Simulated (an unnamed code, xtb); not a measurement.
Stretching the C1–H4 bond in N-methylmethanimine (SMILES C=NC) (multiplicity 1 held, fragments rigid). Energies count from the point at 1.092 Å.
Geometry at that point (charge 0, multiplicity 1):
```csv
atom,x (Å),y (Å),z (Å)
C,1.0907,-0.3756,-0.0039
N,-0.0396,0.4998,0.2247
C,-1.1803,0.1063,-0.1344
H,1.8220,0.1452,-0.6258
H,1.5768,-0.5834,0.9517
H,0.8208,-1.3261,-0.4849
H,-1.3608,-0.8667,-0.6118
H,-2.0440,0.7482,0.0278
```

R- and RO- levels are restricted; in cc, def2 and unpolarised 6-31G sets they are followed outwards from rest. Levels need not reach the same state.

Cores are frozen in the correlated methods.

Codes used: unnamed code (Gaussian basis) for Hartree–Fock, density functionals and correlated methods; xtb for the GFN methods. Each number belongs to the level named beside it. The GFN methods have no spin term and hold the electronic entropy of 300 K.

**Question.** One of these levels gives 594.7 kJ/mol for the energy at R = 3.495 Å. Name it.
A. R-wB97X-V/cc-pVTZ
B. R-CCSD(T)/cc-pVTZ
C. GFN2-xTB
D. R-B3LYP/cc-pVTZ

**Answer.** D, R-B3LYP/cc-pVTZ. The others give 527.1 (GFN2-xTB), 694.6 (R-wB97X-V/cc-pVTZ), 400.1 (R-CCSD(T)/cc-pVTZ). This far out on a bond-breaking curve, coupled cluster on a closed-shell reference ends too high or turns over, so the R-CCSD(T) value reflects a failure of the method and is not the bond's true energy.

Doubts at one or more of the structures used: a restricted determinant that unrestricted orbitals would lower (R-B3LYP/cc-pVTZ, R-wB97X-V/cc-pVTZ, R-CCSD(T)/cc-pVTZ); other coupled-cluster roots lie near (R-CCSD(T)/cc-pVTZ); T1 above 0.05 (R-CCSD(T)/cc-pVTZ).

The unnamed code is a first-principles code.
